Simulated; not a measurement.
Reactions of FGaH2Se (`[F][GaH][SeH]`).

Program: an electronic-structure code. Geometries: PBE0-D4/def2-TZVP. ΔE: electronic, gas phase. CCSD(T)/CBS adds triple-zeta CCSD(T) − MP2 to the extrapolated MP2 energy (def2 sets, frozen cores). This one scheme is used for every species, atoms too. Functionals use def2-TZVPP. B3LYP here is the variant with VWN-RPA as its local correlation; programs differ in this. No spin–orbit coupling; open shells (•) take unrestricted orbitals. Spin–orbit coupling would lower the free atoms: a little for F; clearly for Ga, Se. def2 core potentials past Kr. Bonds to Ga, I, Se are less sure, by a few kJ/mol each and by 10 to 20 or more in all where they break to atoms, as the def2 sets lack core-valence functions. Scalar relativity is left out up to krypton. One conformer a species, not always the lowest.

| reaction | CCSD(T)/CBS(def2) (eV) |
| --- | --- |
| `[F][GaH][SeH]` + `OPO` → `OP(O)[SeH]` + `[F][GaH2]` | ? |
| `[F][GaH][SeH]` + `BO[SiH2]SC` → `C[Se][GaH][F]` + `BO[SiH2]S` | -0.07 |
| `[F][GaH][SeH]` + H₂ → `[GaH2][SeH]` + H–F | ? |
| `[F][GaH][SeH]` + HI → `[F][GaH][I]` + H₂Se | -0.25 |
| `[F][GaH][SeH]` → F• + Ga• + 2 H• + Se• | ? |
| `[F][GaH][SeH]` + `[AlH2][NH][SiH3]` → `[SiH3][NH][AlH][SeH]` + `[F][GaH2]` | -0.17 |
| `[F][GaH][SeH]` + `C#N` → `N#[C][GaH][F]` + H₂Se | 0.73 |
| `[F][GaH][SeH]` + `CC` → `C[CH2][GaH][SeH]` + H–F | 0.99 |
| `[F][GaH][SeH]` + `BNCC` → `B[NH][GaH][F]` + `CC[SeH]` | 0.48 |
| `[F][GaH][SeH]` + `C[SeH]` → `C[Se][GaH][F]` + H₂Se | -0.02 |

**Question.** Fill in the missing values. (Best estimate.)

**Answer.** Computed: `[F][GaH][SeH]` + `OPO` → `OP(O)[SeH]` + `[F][GaH2]`: +0.86 eV; `[F][GaH][SeH]` + H₂ → `[GaH2][SeH]` + H–F: +0.70 eV; `[F][GaH][SeH]` → F• + Ga• + 2 H• + Se•: +14.29 eV.

Largest T1 diagnostic: 0.015, for `N#[C][GaH][F]`.

Wall times of runs on species here (2 to 12 atoms): PBE0-D4/def2-TZVPP single point (23 runs), 0.05 to 6 s each; PBE0-D4/def2-TZVP vibrational analysis (20 runs), 0.15 s to 2.9 min each. They ran on 2 to 4 threads of various AMD EPYC, Arm Neoverse and Intel Xeon processors (where recorded). Some hosts were shared with other jobs. The program was a development build.
